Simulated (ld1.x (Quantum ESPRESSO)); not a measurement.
**As: TM pseudisation with PBEsol, fully relativistic reference atom.**

The input file (ld1.x (Quantum ESPRESSO) 7.5):

```
&input
   title='As', zed=33., rel=2, dft='PBESOL', iswitch=3,
   config='[Ar] 3d10 4s2 4p3', rel_dist='average',
   nld=3, rlderiv=1.60, eminld=-3.0, emaxld=5.0, deld=0.02
 /
 &inputp
   pseudotype=2, tm=.true., lloc=0,
   nlcc=.true., new_core_ps=.true., rcore=0.65,
   file_pseudopw='As.UPF', file_wfcaegen='ae.wfc', file_wfcncgen='nc.wfc', file_beta='beta', file_chi='chi'
 /
2
4P  2  1   3.00   0.00  0.75  0.75  0.0
4S  1  0   2.00   0.00  1.45  1.45  0.0
 &test
   configts(1)='4s2 4p3'
 /
```

Command:

```bash
ld1.x < As.in > As.out
```

The program printed (shortened: banner, matrices, multipoles, cross overlaps and the repeated all-electron block are left out):

```
[... start of the log left out ...]
     Computing logarithmic derivative in   1.60362
     Message from routine run_pseudo:
     Warning: convergence not achieved
     Computing logarithmic derivative in   1.60362
     Computing the partial wave expansion
       no projector for channel:   0
     R is outside the sphere for l=    1 j= 0.50
     R is outside the sphere for l=    1 j= 1.50

     ---------------------- Testing the pseudopotential ----------------------

     As
     dirac relativistic calculation

     atomic number is 33.00   valence charge is  5.00
     dft =PBESOL   lsd =0 sic =0 latt =0  beta=0.20 tr2=1.0E-14
     mesh =1209 r(mesh) =  99.83237 xmin = -7.00 dx = 0.01250

     n l  j  nl             e AE (Ry)       e PS (Ry)    De AE-PS (Ry)
     1 0 0.5 4S   1( 2.00)       -1.06568       -0.00000       -1.06568  !
     2 1 0.5 4P   1( 1.00)       -0.39558       -0.39558        0.00000
     2 1 1.5 4P   1( 2.00)       -0.37532       -0.00000       -0.37532  !

     eps = 7.8E-04  iter =201

     Etot =   -4518.658110 Ry,   -2259.329055 Ha,  -61479.475567 eV
     Etotps =   -71.864129 Ry,     -35.932065 Ha,    -977.761286 eV

     Ekin =      14.898100 Ry,       7.449050 Ha,     202.698971 eV
     Encl =     -10.761390 Ry,      -5.380695 Ha,    -146.416169 eV
     Ehrt =       6.997892 Ry,       3.498946 Ha,      95.211168 eV
     Ecxc =     -68.098290 Ry,     -34.049145 Ha,    -926.524430 eV
     (Ecc =     -65.040972 Ry,     -32.520486 Ha,    -884.927501 eV)
     Epseu=     -14.900441 Ry,      -7.450220 Ha,    -202.730825 eV

     ---------------------- End of pseudopotential test ----------------------
```

The run took about 2.9 s on one core of a shared server CPU.
